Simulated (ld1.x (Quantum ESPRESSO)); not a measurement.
# Transferability test, TM semilocal potential for francium (Fr)

* Element: Fr
* Generator: ld1.x (Quantum ESPRESSO) 7.5
* Type: norm-conserving Troullier–Martins (semilocal form)
* Functional: PBE
* Relativity: scalar-relativistic
* Frozen core: [Rn]
* Valence charge: 1
* Reference configuration: 6d1 7s0 7p0
* Partial waves: 7s (bound, empty): rc 4.20 bohr; 7p (bound, empty): rc 3.90 bohr; 5f channel at 0.45 Ry: rc 4.00 bohr; 6d (bound): rc 4.20 bohr
* Local potential: the d channel
* Core correction: a·sin(br)/r model core inside 3.10 bohr

Energies are relative to the spin-unpolarised reference configuration 6d1 7s0 7p0; without spin polarisation the order of configurations can differ from experiment.

Problem. Give the all-electron excitation energy and the error of the potential for: 6d0 7s1 7p0; 6d0 7s0.5 7p0; 6d0 7s0 7p1; 6d0.5 7s0.5 7p0.

Solution.

```csv
valence configuration,charge,ΔE all-electron (eV),error AE − PS (meV)
6d0 7s1 7p0,0,-1.926,-6.3
6d0 7s0.5 7p0,+0.5,-0.393,+5.1
6d0 7s0 7p1,0,-0.320,+4.6
6d0.5 7s0.5 7p0,0,-0.960,-2.1
```

Levels in the configuration 6d0 7s1 7p0:

```tsv
level	all-electron (eV)	pseudo (eV)
7s	-2.169	-2.142
```

The calculation behind this took 2.4 s of wall time on one thread (processor not recorded).
